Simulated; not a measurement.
Computed with an electronic-structure code on PBE0-D4/def2-TZVP structures; ΔE is electronic, products minus reactants. CCSD(T)/CBS adds triple-zeta CCSD(T) − MP2 to the extrapolated MP2 energy (def2 sets, frozen cores). DFT in def2-TZVPP. B3LYP here is the variant with VWN-RPA as its local correlation; programs differ in this. For Br outer-core shells are correlated without core-valence functions, which leaves a few kJ/mol of doubt a bond. Scalar relativity is left out up to krypton. One conformer a species, not always the lowest. Close contacts that the SMILES don't draw, and that count in the energies: Br···B 2.29 Å in `[SiH3]BCBr`.

`N=C[SiH2]CBr` + `OB[SiH3]` → `N=C[SiH2]O` + `[SiH3]BCBr`  (redistribution)

`N=C[SiH2]CBr`:

```xyz
11

N    -1.213    1.064   -1.074
C     0.029    0.843   -1.212
Si    0.941    0.058    0.246
C    -0.308   -0.888    1.273
Br   -0.837   -2.499    0.317
H    -1.619    1.505   -1.902
H     0.574    1.108   -2.130
H     2.027   -0.833   -0.233
H     1.543    1.151    1.063
H     0.079   -1.208    2.239
H    -1.214   -0.301    1.413
```

`OB[SiH3]`:

```xyz
8

O     1.453    0.406    1.042
B     0.297    0.698    0.407
Si   -0.652   -0.750   -0.647
H     1.832    1.153    1.516
H    -0.148    1.816    0.481
H    -0.801   -0.319   -2.068
H    -2.029   -0.941   -0.106
H     0.048   -2.063   -0.625
```

`N=C[SiH2]O`:

Cartesian coordinates in Å:
```
N 1.157 -0.265 1.041
C 0.944 0.056 -0.171
Si -0.889 0.159 -0.633
O -1.680 -0.219 0.749
H 2.151 -0.316 1.272
H 1.763 0.254 -0.876
H -1.190 -0.799 -1.729
H -1.216 1.530 -1.106
H -1.040 -0.400 1.453
```

`[SiH3]BCBr`:

Cartesian coordinates in Å:
```
Si 0.480 0.346 -1.446
B 0.052 -0.703 0.214
C -0.864 -0.115 1.328
Br 0.925 0.400 2.027
H -0.326 -0.181 -2.588
H 0.142 1.791 -1.293
H 1.914 0.247 -1.835
H 0.402 -1.839 0.339
H -1.317 -0.760 2.076
H -1.407 0.814 1.180
```

```tsv
level	ΔE (kJ/mol)	difference from CCSD(T)/CBS
PBE-D4	9.6	3.5
r2SCAN-D4	4.4	-1.7
PBE0-D4	8.2	2.1
B3LYP-D4	15.4	9.3
ωB97X-V	14.0	7.9
ωB97M-V	10.3	4.2
r2SCAN	4.2	-1.9
PBE0	8.3	2.2
B3LYP	16.4	10.3
HF/def2-TZVPP	21.7	15.6
MP2/def2-TZVPP	2.1	-4.0
CCSD/def2-TZVPP	11.3	5.2
CCSD(T)/def2-TZVPP	8.6	2.5
SCS-MP2/def2-QZVPP	6.8	0.7
HF/CBS(def2)	21.1	15.0
MP2/CBS(def2)	-0.4	-6.5
CCSD(T)/CBS	6.1	0
```

Largest T1 diagnostic among the species: 0.014.

In def2-TZVPP, CCSD(T) changes the Hartree–Fock value by −13.2 kJ/mol (the triples alone add −2.7 kJ/mol) and MP2 changes it by −19.7 kJ/mol.

CCSD(T)/CBS has its own doubt, a few kJ/mol and more with outer-core shells, so smaller differences from it don't rank the levels.

Wall-clock times of runs on species here (8 to 11 atoms): PBE-D4/def2-TZVPP single point (4 runs), 1.8 to 3.5 s each; B3LYP-D4/def2-TZVPP single point (4 runs), 2.6 to 7.5 s each; B97M-V/def2-TZVPP single point (3 runs), 7 to 10 s each; wB97M-V/def2-TZVPP single point (4 runs), 8 to 18 s each; PBE0-D4/def2-TZVP relaxation (4 runs), 19 to 55 s each; PBE0-D4/def2-TZVP vibrational analysis (3 runs), 57 s to 2.1 min each. They ran on 2 to 4 threads of Arm Neoverse V1 or Arm Neoverse V2 (where recorded). Some hosts were shared, and the program was a development build.
